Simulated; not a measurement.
Reactions of `[NH2][Ga]([OH])[OH]`.

Calculated with an electronic-structure code (gas phase, PBE0-D4/def2-TZVP geometries, no zero-point term in ΔE). CCSD(T)/CBS is the MP2 limit (def2-TZVPP, def2-QZVPP) plus CCSD(T) − MP2 in def2-TZVPP, frozen cores. This one scheme is used for every species. DFT in def2-TZVPP. B3LYP here is the variant with VWN-RPA as its local correlation; programs differ in this. Elements past krypton have def2 core potentials. For Ga, Se, Sn outer-core shells are correlated without core-valence functions, which leaves a few kJ/mol of doubt a bond. Scalar relativity is left out up to krypton. One conformer a species, not always the lowest.

```tsv
reaction	CCSD(T)/CBS(def2) (eV)
`[NH2][Ga]([OH])[OH]` + `FC1C=C1` → `[OH][Ga]([OH])[F]` + `NC1C=C1`	?
`[NH2][Ga]([OH])[OH]` + `CN(C)[SiH3]` → `C[N](C)[Ga]([NH2])[OH]` + `O[SiH3]`	-0.18
`[NH2][Ga]([OH])[OH]` + CH₄ → `[CH3][Ga]([NH2])[OH]` + H₂O	0.61
`[NH2][Ga]([OH])[OH]` + `BC` → `C[BH][Ga]([NH2])[OH]` + H₂O	0.61
`[NH2][Ga]([OH])[OH]` + `O=[CH][SnH2][OH]` → `O=[CH][Ga]([OH])[OH]` + `[NH2][SnH2][OH]`	0.34
`[NH2][Ga]([OH])[OH]` + H₂Se → `[OH][Ga]([OH])[SeH]` + NH₃	?
`[NH2][Ga]([OH])[OH]` + CH₃OH → `C[O][Ga]([OH])[OH]` + NH₃	?
`[NH2][Ga]([OH])[OH]` + `CC[SiH2][SeH]` → `C[CH2][Ga]([OH])[OH]` + `N[SiH2][SeH]`	-0.13
`[NH2][Ga]([OH])[OH]` + `FB[SeH]` → `[OH][Ga]([OH])[SeH]` + `NBF`	-1.31
`[NH2][Ga]([OH])[OH]` + `B[SiH2]C` → `[CH3][Ga]([OH])[OH]` + `B[SiH2]N`	-0.12
```

Question: Fill in the missing values. (Estimate.)

Answer: the program gave: `[NH2][Ga]([OH])[OH]` + `FC1C=C1` → `[OH][Ga]([OH])[F]` + `NC1C=C1`: -0.34 eV; `[NH2][Ga]([OH])[OH]` + H₂Se → `[OH][Ga]([OH])[SeH]` + NH₃: -0.69 eV; `[NH2][Ga]([OH])[OH]` + CH₃OH → `C[O][Ga]([OH])[OH]` + NH₃: -0.15 eV.

Largest T1 diagnostic: 0.016, for `O=[CH][Ga]([OH])[OH]`.

Wall-clock times of runs on species here (3 to 15 atoms): PBE0-D4/def2-TZVPP single point (28 runs), 0.2 to 5.5 s each on 2 to 4 threads, plus one NVIDIA H100 GPU for one of the runs; PBE0-D4/def2-TZVP vibrational analysis (25 runs), 0.8 s to 2.8 min each on 2 to 4 threads, plus one NVIDIA H100 GPU for 3 of the runs. They ran on various AMD EPYC, Arm Neoverse and Intel Xeon processors (where recorded). Some hosts and some GPUs were shared, and the program was a development build.
